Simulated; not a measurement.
The numbers below are computed, except where a source is named.
Species: Ts. Configuration: [Rn] 5f14 6d10 7s2 7p5 (a chosen configuration; the ground configuration is not known).

Level of theory: Dirac Kohn-Sham, B86b exchange with PBE correlation, spin-unpolarised, spherical densities, point nucleus; open shells fill j = l - 1/2 first (a radial shooting solver on a logarithmic mesh with Libxc functionals).

Energy parts (eV):
total: -1465147.80
kinetic: 2315562.23
electron-nucleus: -4269585.43
Hartree: 510125.40
exchange-correlation: -21250.01

Orbitals (lengths in bohr, moments of r in powers of bohr; <r^-3> diverges for s and p1/2; r(max) is where P^2 peaks):
\begin{tabular}{lrrrrrr}
orbital & occ. & eigenvalue (eV) & r(max) & <r^4> & <r^-3> & <r> \\ \hline
1s1/2 & 2 & -219150.3 & 0.004490 & 4.446e-08 & - & 0.008826 \\
2s1/2 & 2 & -45620.40 & 0.03120 & 5.147e-06 & - & 0.03630 \\
2p1/2 & 2 & -44172.72 & 0.01965 & 2.650e-06 & - & 0.02787 \\
2p3/2 & 4 & -29987.42 & 0.03281 & 9.603e-06 & 88010 & 0.04239 \\
3s1/2 & 2 & -12344.59 & 0.09106 & 0.0001902 & - & 0.09744 \\
3p1/2 & 2 & -11722.19 & 0.08270 & 0.0001536 & - & 0.09003 \\
3p3/2 & 4 & -8258.842 & 0.1080 & 0.0003873 & 24470 & 0.1159 \\
3d3/2 & 4 & -7438.146 & 0.08130 & 0.0002304 & 4446 & 0.09854 \\
3d5/2 & 6 & -6891.044 & 0.08723 & 0.0002871 & 2834 & 0.1053 \\
4s1/2 & 2 & -3614.729 & 0.2026 & 0.003572 & - & 0.2096 \\
4p1/2 & 2 & -3323.437 & 0.1974 & 0.003447 & - & 0.2056 \\
4p3/2 & 4 & -2321.527 & 0.2433 & 0.007564 & 7330 & 0.2522 \\
4d3/2 & 4 & -1918.040 & 0.2293 & 0.007039 & 1314 & 0.2431 \\
4d5/2 & 6 & -1767.191 & 0.2405 & 0.008405 & 804.5 & 0.2549 \\
4f5/2 & 6 & -1239.720 & 0.1953 & 0.006627 & 222.0 & 0.2338 \\
4f7/2 & 8 & -1194.700 & 0.2000 & 0.007193 & 199.1 & 0.2392 \\
5s1/2 & 2 & -988.9212 & 0.4018 & 0.05013 & - & 0.4120 \\
5p1/2 & 2 & -859.4053 & 0.4054 & 0.05451 & - & 0.4183 \\
5p3/2 & 4 & -563.2373 & 0.4898 & 0.1169 & 2163 & 0.5073 \\
5d3/2 & 4 & -389.3673 & 0.5025 & 0.1478 & 356.1 & 0.5310 \\
5d5/2 & 6 & -349.5375 & 0.5248 & 0.1771 & 213.4 & 0.5558 \\
5f5/2 & 6 & -141.4000 & 0.5519 & 0.3156 & 46.42 & 0.6204 \\
5f7/2 & 8 & -132.2755 & 0.5634 & 0.3466 & 40.97 & 0.6348 \\
6s1/2 & 2 & -206.2042 & 0.7807 & 0.7695 & - & 0.8184 \\
6p1/2 & 2 & -157.3403 & 0.8152 & 0.9858 & - & 0.8657 \\
6p3/2 & 4 & -88.1038 & 1.003 & 2.435 & 476.2 & 1.082 \\
6d3/2 & 4 & -33.3193 & 1.150 & 5.910 & 57.35 & 1.312 \\
6d5/2 & 6 & -27.1185 & 1.215 & 7.808 & 32.51 & 1.399 \\
7s1/2 & 2 & -24.1389 & 1.672 & 22.65 & - & 1.871 \\
7p1/2 & 2 & -12.2097 & 1.892 & 48.70 & - & 2.213 \\
7p3/2 & 3 & -4.5413 & 2.597 & 233.1 & 41.78 & 3.192 \\
\end{tabular}

The highest occupied level is 7p3/2 at -4.541 eV. Summed over all electrons, <r^2> = 97.76 bohr^2, which gives a Langevin (diamagnetic) susceptibility term of -77.4 x 10^-6 cm^3/mol. The density falls to 0.001 e/bohr^3 at r = 4.89 bohr.

Time and hardware: the run behind this took 0.23 s of wall time on one thread (processor not recorded).
